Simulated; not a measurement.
The astatine ion At4+, configuration [Hg] 6p1. Method: Dirac Kohn-Sham, PBE, spin-unpolarised, spherical densities, point nucleus; open shells fill j = l - 1/2 first; computed with a radial shooting solver on a logarithmic mesh with Libxc functionals.

Radial electron density D(r) = 4 pi r^2 rho(r):

```
   r/bohr * D(r) (the largest magnitude, 161, reaches the edge; | marks zero)
0.0008085 |   *
0.0009488 |    *
 0.001105 |     *
 0.001296 |      *
 0.001509 |        *
 0.001771 |          *
 0.002061 |             *
 0.002419 |               *
 0.002816 |                  *
 0.003305 |                      *
 0.003848 |                          *
 0.004515 |                              *
 0.005299 |                                 *
 0.006168 |                                     *
 0.007239 |                                        *
 0.008427 |                                         *
 0.009889 |                                          *
  0.01151 |                                          *
  0.01351 |                                         *
  0.01573 |                                       *
  0.01846 |                                     *
  0.02149 |                                     *
  0.02521 |                                       *
  0.02935 |                                           *
  0.03445 |                                                *
  0.04042 |                                                    *
  0.04706 |                                                      *
  0.05523 |                                                    *
  0.06429 |                                                *
  0.07545 |                                            *
  0.08783 |                                           *
   0.1031 |                                              *
     0.12 |                                                  *
   0.1408 |                                                   *
   0.1639 |                                             *
   0.1924 |                                   *
   0.2258 |                              *
   0.2628 |                               *
   0.3084 |                                  *
    0.359 |                                  *
   0.4213 |                            *
   0.4905 |                    *
   0.5756 |             *
   0.6701 |          *
   0.7864 |         *
   0.9155 |        *
    1.074 |      *
    1.251 |    *
    1.468 |  *
    1.722 | *
    2.005 |*
    2.353 |*
    2.739 *
    3.215 *
    3.742 *
    4.392 *
    5.112 *
    5.999 *
```

D(r) has 4 maxima, at r = 0.0101, 0.0471, 0.131, 0.331 bohr, and minima at 0.0202, 0.0837, 0.237 bohr, inside which lie 2.04, 11.02, 30.14 electrons.

Time and hardware: the calculation behind this took 0.1 s (wall time) on one thread (processor not recorded).
